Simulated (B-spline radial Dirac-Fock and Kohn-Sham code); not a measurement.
Binding energies of Ce⁴⁺

System: the Ce⁴⁺ ion in the configuration [Kr] 4d10 5s2 5p6, inside a Watson sphere of charge -4 and radius 2.7 Å (a model of the Madelung potential; inside it an electron's potential energy is raised by 21.3 eV); nuclear rms radius 4.8771 fm (A = 140).

Input file task.json (cfg lists n, l and occupation; rrms is the nuclear radius in fm):

```json
{"items": [{
  "Z": 58,
  "q": 4,
  "cfg": [[1, 0, 2], [2, 0, 2], [2, 1, 6], [3, 0, 2], [3, 1, 6], [3, 2, 10], [4, 0, 2], [4, 1, 6], [4, 2, 10], [5, 0, 2], [5, 1, 6]],
  "A": 140,
  "rrms": 4.8771,
  "watson": [-4, 2.7],
  "do": ["binding"]
}]}
```

Command: `python xray_run.py task.json out`

Level of theory: multi-electron Dirac-Fock with separately optimised hole states, Breit and Lamb-shift corrections added in first order; a radial atomic solver. Correlation energy is missing from these numbers. Energies are counted from the vacuum level.

All terms are in eV, carry their sign (relaxation lowers the binding energy) and add up to the binding energy; ⟨r⟩ is the mean radius of the orbital in the initial state.

| subshell | −ε (Koopmans) | relaxation | Gaunt | retardation | self-energy | vacuum polarisation | binding energy | ⟨r⟩ (bohr) |
| --- | --- | --- | --- | --- | --- | --- | --- | --- |
| K | 40701.1 | -68.65 | -112.61 | 9.47 | -62.19 | 9.29 | 40476.5 | 0.025 |
| L1 | 6644.9 | -35.96 | -10.92 | 0.68 | -8.01 | 1.11 | 6591.8 | 0.105 |
| L2 | 6258.2 | -39.86 | -19.30 | 2.15 | 0.41 | -0.01 | 6201.6 | 0.088 |
| L3 | 5810.2 | -38.15 | -13.75 | 2.64 | -0.32 | -0.06 | 5760.6 | 0.094 |
| M1 | 1497.1 | -15.07 | -1.62 | 0.06 | -1.69 | 0.23 | 1479.0 | 0.277 |
| M2 | 1332.6 | -15.72 | -3.10 | 0.31 | 0.09 | -0.01 | 1314.2 | 0.267 |
| M3 | 1242.5 | -15.03 | -2.02 | 0.42 | -0.05 | -0.02 | 1225.8 | 0.279 |
| M4 | 958.3 | -16.92 | -1.01 | 0.05 | 0.16 | -0.02 | 940.6 | 0.251 |
| M5 | 939.2 | -16.64 | -0.55 | 0.06 | 0.11 | -0.02 | 922.2 | 0.254 |
| N1 | 341.5 | -4.94 | -0.26 | 0.00 | -0.37 | 0.05 | 336.0 | 0.635 |
| N2 | 277.8 | -4.78 | -0.54 | 0.05 | 0.03 | 0.00 | 272.5 | 0.653 |
| N3 | 258.1 | -4.51 | -0.31 | 0.08 | 0.00 | 0.00 | 253.3 | 0.678 |
| N4 | 151.1 | -4.20 | -0.05 | 0.00 | 0.04 | 0.00 | 146.9 | 0.732 |
| N5 | 147.6 | -4.11 | 0.03 | 0.00 | 0.03 | 0.00 | 143.5 | 0.741 |
| O1 | 68.25 | -0.66 | -0.04 | 0.00 | -0.07 | 0.01 | 67.50 | 1.476 |
| O2 | 47.22 | -0.61 | -0.08 | 0.01 | 0.01 | 0.00 | 46.55 | 1.610 |
| O3 | 43.81 | -0.55 | -0.04 | 0.01 | 0.00 | 0.00 | 43.24 | 1.671 |

For the deepest level, K (1s), the Breit terms make up -0.255 % of the binding energy, QED -0.131 % and orbital relaxation -0.170 %.

Values without a named source are computed, but for edge energies of neutral atoms, which are taken from tables.
